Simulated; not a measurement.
All-electron atom: K+ in [Ar]. Method: Dirac Kohn-Sham, PBE, spin-unpolarised, spherical densities, point nucleus; speed of light set to 116.481 atomic units (0.85 times the physical value, a model run); computed with a radial shooting solver on a logarithmic mesh with Libxc functionals.

Radial electron density D(r) = 4 pi r^2 rho(r):

r (bohr)  D(r) (e/bohr)
0.004819          1.186
0.006127          1.812
0.007726          2.695
0.009822          3.997
0.01249           5.800
0.01587           8.192
0.02018           11.18
0.02565           14.60
0.03261           18.06
0.04146           20.89
0.05228           22.25
0.06646           21.69
0.08449           19.39
0.1074            16.77
0.1365            15.89
0.1736            17.90
0.2207            21.39
0.2805            22.83
0.3538            19.74
0.4497            13.03
0.5717            7.117
0.7268            5.227
0.9239            6.246
1.175             6.716
1.493             5.137
1.898             2.722
2.394             1.030
3.043            0.2529
3.869           0.03818
4.918          0.003083

D(r) has 3 maxima, at r = 0.0553, 0.272, 1.10 bohr, and minima at 0.131, 0.721 bohr, inside which lie 2.17, 10.35 electrons.

Time and hardware: the run behind this needed 0.09 s of wall time on one thread (processor not recorded).
